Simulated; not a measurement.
Results of a calculation; reference values are marked as such.
Problem. All-electron atom: the polonium ion Po+ in [Hg] 6p3. Level of theory: Dirac Kohn-Sham, PBE, spin-unpolarised, spherical densities, finite nucleus; open shells fill j = l - 1/2 first; Fermi nuclear charge, rms radius 5.5628 fm (a radial shooting solver on a logarithmic mesh with Libxc functionals). Some entries of the table are withheld. Estimate them.

orbital,occ.,eigenvalue (hartree),<1/r> (bohr^-1),r(max) (bohr)
1s1/2,2,-3419.253,105.1,0.009480
2s1/2,2,-616.8255,26.11,0.05549
2p1/2,2,-593.2288,26.08,0.04041
2p3/2,4,-502.9689,20.52,0.04836
3s1/2,2,-149.8979,9.569,0.1562
3p1/2,2,-139.1510,9.483,0.1453
3p3/2,4,-118.8726,8.026,0.1612
3d3/2,4,-101.2074,7.927,0.1250
3d5/2,6,-96.92468,7.608,0.1293
4s1/2,2,-35.07282,4.074,0.3501
4p1/2,2,-30.36453,(1),0.3472
4p3/2,4,-25.33393,(2),0.3793
4d3/2,4,-17.66163,3.269,0.3696
4d5/2,6,-16.72279,3.157,0.3793
4f5/2,6,-6.74550,2.836,0.3325
5s1/2,2,-6.57282,1.718,0.7543
4f7/2,8,-6.52582,2.794,0.3369
5p1/2,2,(3),1.599,0.7870
5p3/2,4,(4),1.414,0.8622
5d3/2,4,-1.57629,1.144,0.9819
5d5/2,6,-1.44983,1.101,1.011
6s1/2,2,-0.89375,0.6380,1.783
6p1/2,2,-0.53570,0.5271,2.064
6p3/2,1,-0.43477,0.4605,2.324

Solution. 
(1) 4p1/2 <1/r> (bohr^-1): 3.965
(2) 4p3/2 <1/r> (bohr^-1): 3.462
(3) 5p1/2 eigenvalue (hartree): -4.91383
(4) 5p3/2 eigenvalue (hartree): -3.91723

The run behind this took 0.19 s (wall time) on one thread (processor not recorded).
